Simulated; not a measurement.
Reactions of BH4NOSi (`N[SiH]1BO1`).

Gas-phase electronic energies from the program, PBE0-D4/def2-TZVP geometries. CBS: MP2 limit from def2 TZ/QZ plus the TZ coupled-cluster correction, frozen cores. This one scheme is used for every species. Functionals use def2-TZVPP. B3LYP here is the variant with VWN-RPA as its local correlation; programs differ in this. Elements past krypton have def2 core potentials. For Ga, Ge, In outer-core shells are correlated without core-valence functions, which leaves a few kJ/mol of doubt a bond. Scalar relativity is left out up to krypton. Each species was taken in one conformer, which may not be the lowest.

```
                                                                  reaction  CCSD/CBS(def2) (kJ/mol)  MP2/CBS(def2) (kJ/mol)  ωB97M-V (kJ/mol)  B3LYP-D4 (kJ/mol)  CCSD(T)/CBS(def2) (kJ/mol)
                         `N[SiH]1BO1` + `CCCCCO` → `OC[SiH]1BO1` + `CCCCN`                      133                     136               128                123                         130
`N[SiH]1BO1` + `C[O][In]([CH3])[F]` → `CB1O[SiH]1N` + `[CH3][In]([OH])[F]`                     -111                    -119              -112               -107                        -112
       `N[SiH]1BO1` + `[BH2][GaH][CH3]` → `B[SiH]1BO1` + `[CH3][GaH][NH2]`                        5                       3                 7                 -3                          -1
                        `N[SiH]1BO1` + `FCOCF` → `B1O[SiH2]1` + `NC(F)OCF`                       94                      99                88                 89                          92
               `N[SiH]1BO1` + `FC1[SiH2]S1` → `F[SiH]1BO1` + `NC1[SiH2]S1`                     -103                    -110               -95               -101                        -104
               `N[SiH]1BO1` + `CS[SiH](F)S` → `S[SiH]1BO1` + `CS[SiH](N)F`                       -5                      -3                -5                 -5                          -5
     `N[SiH]1BO1` + `N[SiH](Cl)[GeH3]` → `[GeH3][SiH]1BO1` + `N[SiH](N)Cl`                       -9                      -8                -7                 -8                          -9
                   `N[SiH]1BO1` + `[SiH3]BCl` → `[SiH3][SiH]1BO1` + `NBCl`                      -90                     -92               -94                -99                         -93
```

Largest T1 diagnostic: 0.021, for `B[SiH]1BO1`.

Wall times of runs on species here (6 to 18 atoms): PBE0-D4/def2-TZVPP single point (25 runs), 0.95 to 5.5 s each on 2 to 4 threads, plus one NVIDIA H100 GPU for one of the runs; B97M-V/def2-TZVPP single point (20 runs), 2.5 to 13 s each on 2 to 4 threads, plus one NVIDIA H100 GPU for one of the runs; PBE0-D4/def2-TZVP relaxation (25 runs), 12 s to 2.5 min each on 2 to 4 threads, plus one NVIDIA H100 GPU for one of the runs; PBE0-D4/def2-TZVP vibrational analysis (19 runs), 34 s to 2.9 min each on 2 to 4 threads. They ran on various AMD EPYC, Arm Neoverse and Intel Xeon processors (where recorded). Some hosts and some GPUs were shared with other jobs. The program was a development build.
